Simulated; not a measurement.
Reactions of C$_{2}$H$_{8}$BN (`CBNC`).

Computed with an electronic-structure code on PBE0-D4/def2-TZVP structures; ΔE is electronic, products minus reactants. CBS: MP2 limit from def2 TZ/QZ plus the TZ coupled-cluster correction, frozen cores. This one scheme is used for every species. DFT in def2-TZVPP. Triplets are unrestricted, without spin–orbit coupling. Each species was taken in one conformer, which may not be the lowest.

```json
{"reaction": "`CBNC` + H₂ → `BNC` + CH₄", "B2PLYP (eV)": "-0.32", "ωB97M-V (eV)": "-0.26", "PBE0-D4 (eV)": "-0.25"}
{"reaction": "`CBNC` → `CBN` + `[CH2]` (triplet)", "B2PLYP (eV)": "4.10", "ωB97M-V (eV)": "4.21", "PBE0-D4 (eV)": "4.17"}
{"reaction": "`CBNC` + `BS` → `BSBC` + CH₃NH₂", "B2PLYP (eV)": "0.88", "ωB97M-V (eV)": "0.88", "PBE0-D4 (eV)": "0.84"}
{"reaction": "`CBNC` + `BN` → `BNBNC` + CH₄", "B2PLYP (eV)": "-0.65", "ωB97M-V (eV)": "-0.65", "PBE0-D4 (eV)": "-0.63"}
{"reaction": "`CBNC` → `BC` + `C=N`", "B2PLYP (eV)": "2.80", "ωB97M-V (eV)": "2.91", "PBE0-D4 (eV)": "3.06"}
{"reaction": "`CBNC` + `CC[Si]O` → `CC(C)[Si]O` + `CBN`", "B2PLYP (eV)": "-0.23", "ωB97M-V (eV)": "-0.27", "PBE0-D4 (eV)": "-0.25"}
{"reaction": "`CBNC` + `N=CCl` → `C/N=C/Cl` + `CBN`", "B2PLYP (eV)": "-0.16", "ωB97M-V (eV)": "-0.14", "PBE0-D4 (eV)": "-0.15"}
{"reaction": "`CBNC` + `OCF` → `CNBOCF` + CH₄", "B2PLYP (eV)": "-1.16", "ωB97M-V (eV)": "-1.14", "PBE0-D4 (eV)": "-1.09"}
{"reaction": "`CBNC` + H₂S → `CBS` + CH₃NH₂", "B2PLYP (eV)": "0.57", "ωB97M-V (eV)": "0.58", "PBE0-D4 (eV)": "0.53"}
{"reaction": "`CBNC` + `CC[SiH3]` → `CB[SiH2]CC` + CH₃NH₂", "B2PLYP (eV)": "1.89", "ωB97M-V (eV)": "1.86", "PBE0-D4 (eV)": "1.77"}
```

(1) Give the CCSD(T)/CBS values in the same order. (Estimate.)

Largest T1 diagnostic: 0.015, for `BS`.

## Answers

(1) Computed: -0.26, 4.19, 0.83, -0.67, 2.87, -0.28, -0.14, -1.13, 0.56, 1.81 eV.

Wall times of runs on species here (2 to 16 atoms): PBE0-D4/def2-TZVPP single point (23 runs), 0.05 to 3.4 s each; B97M-V/def2-TZVPP single point (21 runs), 0.15 to 12 s each; wB97M-V/def2-TZVPP single point (23 runs), 0.15 to 15 s each; CCSD(T)/def2-TZVPP single point (23 runs), 0.1 s to 8.6 min each; PBE0-D4/def2-TZVP relaxation (23 runs), 0.15 to 39 s each; PBE0-D4/def2-TZVP vibrational analysis (21 runs), 0.15 s to 3.1 min each. They ran on 2 to 4 threads of various AMD EPYC, Arm Neoverse and Intel Xeon processors (where recorded). Some hosts were shared with other jobs. The program was a development build.
